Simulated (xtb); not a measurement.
xtb input (GFN2-xTB):

```bash
xtb mol.xyz --gfn 2 --sp --chrg -1 --uhf 2
```
mol.xyz:
```
1

Bi     0.00000000     0.00000000     0.00000000
```

From its output:

```
[ERROR] Program stopped due to fatal error
-3- Single point calculation terminated
-2- xtb_calculator_singlepoint: Electronic structure method terminated
-1- scf: Self consistent charge iterator did not converge
########################################################################
```

The run did not converge; its last values are not results.
